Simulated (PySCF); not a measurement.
Species: cyclo-(H2SnCH2)2, C2H8Sn2.
Bonds: Sn1–C4, Sn1–C8, C4–Sn5, Sn5–C8. Hydrogens: H2, H3 on Sn1; H9, H10 on C4; H6, H7 on Sn5; H11, H12 on C8.

A linear-response calculation (PySCF, def2-SVPD basis, gas phase, vertical, core orbitals frozen in the response) gave these numbers; the functional is withheld.

Orbital energies (eV): HOMO-3 -10.60, HOMO-2 -9.78, HOMO-1 -9.39, HOMO -9.01, LUMO 1.04, LUMO+1 1.52, LUMO+2 1.73.

```
state  E (eV)       f  main configurations (H = HOMO, L = LUMO)
   S1    5.74  0.0000                                 H→L (94%)
   S2    6.55   0.133                  H-1→L (66%), H→L+1 (32%)
   S3    6.71   0.177     H→L+1 (40%), H-2→L (31%), H-1→L (19%)
   S4    6.72   0.096     H-2→L (64%), H→L+1 (18%), H-1→L (10%)
   S5    6.92  0.0000                               H→L+4 (94%)
   S6    6.97  0.0000                             H-1→L+1 (89%)
```

Triplets, Tamm–Dancoff:

| state | E (eV) | λ (nm) | main configurations (H = HOMO, L = LUMO) |
| --- | --- | --- | --- |
| T1 | 5.55 | 223.5 | H→L (88%) |
| T2 | 5.75 | 215.5 | H-1→L (78%), H→L+3 (11%) |
| T3 | 6.12 | 202.6 | H-2→L (78%) |
| T4 | 6.41 | 193.4 | H→L+1 (84%) |

Vertical ionisation energy by ΔSCF with the same functional: 9.12 eV. Mean static polarisability: 105.4 au.

Question: Name the functional.
A. wB97X-D
B. HF
C. PBE
D. B3LYP

Answer: A. wB97X-D is range-separated, 22% exact exchange at short range and 100% at long range (ω = 0.2 bohr⁻¹). In this run −ε(HOMO) = 9.01 eV differs from the ΔSCF value by -0.11 eV, and S1 differs from the orbital gap of 10.05 eV by -4.32 eV. The ratio −ε(HOMO)/IP is 0.99. Small neutral molecules mostly give 0.89 to 0.99 with wB97X-D, 0.5 to 0.7 with PBE, 0.67 to 0.83 with B3LYP; with Hartree–Fock the ratio is 1 or more (Koopmans' value less the relaxation energy is the ΔSCF value). The other options: PBE, a GGA without exact exchange; HF, time-dependent Hartree–Fock, 100% exact exchange; B3LYP, a global hybrid with 20% exact exchange.

Method used: PySCF 2.14.0, density-fitted response routines, TDDFT wB97X-D/def2-SVPD, vertical, gas phase, core orbitals frozen in the response, def2 core potentials past Kr. Isolated species at its PBE0-D3(BJ)/def2-SVP geometry (one conformer only). Spin–orbit coupling is left out.

On an Intel Xeon at 2.50 GHz with one thread (shared host), this took 3.8 min (grids of density and orbitals included) and 0.88 GiB of memory at its peak.
